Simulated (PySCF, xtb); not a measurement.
C3H8STe, SMILES [Te](CC)SC.

GFN2-xTB (xtb) at its own geometry gives an orbital gap of 3.57 eV and a dipole moment of 2.53 D.

Coordinates come from a PBE-D3(BJ)/def2-SVP optimisation. The def2 effective core potentials stand for the cores of Te; spin–orbit coupling is left out. Other conformers were not sampled.

Question: What does PBE/def2-TZVP (PySCF) give? (Estimate from the structure and the level; the computed values follow.)

Answer: gap 2.87 eV (levels -5.08 and -2.22 eV), dipole 1.84 D.
